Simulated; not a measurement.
A run for the program: R-BHLYP/def2-TZVPP on AsH (SMILES [AsH]), 2S+1 = 1, a closed-shell singlet, run here with no spin setting in the input. AsH's ground state is a triplet, and the geometry is the triplet's.

Input:
```yaml
crystal:
  periodic: [false, false, false]
  atoms:
    - {symbol: As, position_ang: [-0.00000000, -0.00000000, -0.04516228]}
    - {symbol: H, position_ang: [0.00000000, 0.00000000, 1.49035508]}
basis:
  gaussian:
    orbitals: def2-TZVPP
hamiltonian:
  xc: {name: BHLYP}
```

Output:

```
WARN dft: RAYON_NUM_THREADS=2 ignored (pool sized by the plan → 2); use --threads N
Functional definition: BHLYP
integrals: 0.01 GiB planned
517 factors; their error is unknown
mean field: 0.17 GiB planned
mean field evaluation 1: about -60853.7687 eV, gradient 7.1e0 eV
mean field evaluation 2: about -60853.8480 eV, gradient 3.5e0 eV
mean field evaluation 4: about -60853.8594 eV, gradient 1.1e-1 eV
mean field evaluation 8: about -60854.3725 eV, gradient 8.7e-2 eV
mean field -60854.37246488 eV, -2236.3569395093 hartree, gradient 7.1e-5 eV, S^2 0.000000; 0 other end points of the search recorded, 0 dependent functions left out
reference -60854.37257372 eV, -2236.3569435088 hartree; 17, 17 occupied and 45, 45 virtual orbitals, 517 factors
Total energy: -60854.37257372 eV, -2236.3569435088 hartree
```

Self-consistency was reached.

Cost: very roughly 0.7 core-seconds.
